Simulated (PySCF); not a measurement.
Gas-phase XPS of `C[P-]C(F)=C(F)F`, computed

Compound: C₃H₃F₃P (charge -1).
Atom-mapped SMILES: `[CH3:1][P-:2][C:3]([F:4])=[C:5]([F:6])[F:7]`

Computed, not measured: delta-SCF UKS SCAN, pcX-2 on the ionised atom, pcseg-1 elsewhere, spin-free X2C in PySCF 2.14.0. Vertical ΔSCF values, vacuum level as zero.

Task: What binding energy does each computed site have?

Result: 
| atom(s) | environment | level | binding energy (eV) | above the level's lowest (eV) | count |
| --- | --- | --- | --- | --- | --- |
| P2 | phosphorus bonded to 2 C | P 1s | 2143.03 | 0.00 | 1 |
| F6 | vinyl fluorine | F 1s | 688.77 | +0.88 | 1 |
| F7 | vinyl fluorine | F 1s | 688.37 | +0.48 | 1 |
| F4 | vinyl fluorine | F 1s | 687.89 | 0.00 | 1 |
| C5 | =CF2 carbon | C 1s | 288.52 | +2.82 | 1 |
| C3 | vinylic C–F carbon | C 1s | 287.47 | +1.77 | 1 |
| C1 | sp3 carbon bound to phosphorus | C 1s | 285.70 | 0.00 | 1 |

Lowest listed C 1s: C1, bonded to 3 H and P. Highest, 2.82 eV above it: C5, bonded to 2 F and C (double bond). The widest gap between neighbouring values is 1.77 eV, between 285.70 and 287.47 eV. Summing the Pauling electronegativity differences to the bonded atoms, each weighted by its formal bond order, gives -1.41 for the lowest site and +2.86 for the highest; no listed site has a larger sum than the highest.

The listed F 1s values span 0.88 eV, from F4 (bonded to C) to F6 (bonded to C). The widest gap between neighbouring values is 0.48 eV, between 687.89 and 688.37 eV. Summing the Pauling electronegativity differences to the bonded atoms, each weighted by its formal bond order, gives -1.43 for the lowest site and -1.43 for the highest; the sum is the same at every site.

Task: What is the longest wavelength that can ionise C 1s of C5 vertically?

Result: λ = hc/E = 12398.42 eV Å / 288.52 eV = 42.972 Å.

Task: Which effective nuclear charge Zeff reproduces each element's mean 1s value in the hydrogen-like formula E = 13.606 eV × Zeff²?

Result: C (Z = 6): mean 287.2 eV, Zeff = 4.59, Z − Zeff = 1.41; F (Z = 9): mean 688.3 eV, Zeff = 7.11, Z − Zeff = 1.89; P (Z = 15): mean 2143.0 eV, Zeff = 12.55, Z − Zeff = 2.45. Means run over the listed sites, weighted by atom count.

Not every level is listed. The species carries charge -1, so core ionisation leaves a neutral species. The basis sets have no added diffuse functions. The structure is a single GFN2-xTB conformer in the gas phase; no vibrational or solvent corrections.

The values belong to the conformer `[CH3:1][P-:2][C:3]([F:4])=[C:5]([F:6])[F:7]`: C1–P2–C3–F4 180°.

Timing: the PySCF run behind this (10 atoms in its input) needed 65 s (wall time) on one thread of Arm Neoverse V1, with a peak memory of 0.47 GiB. The host was shared, so the time is rough.
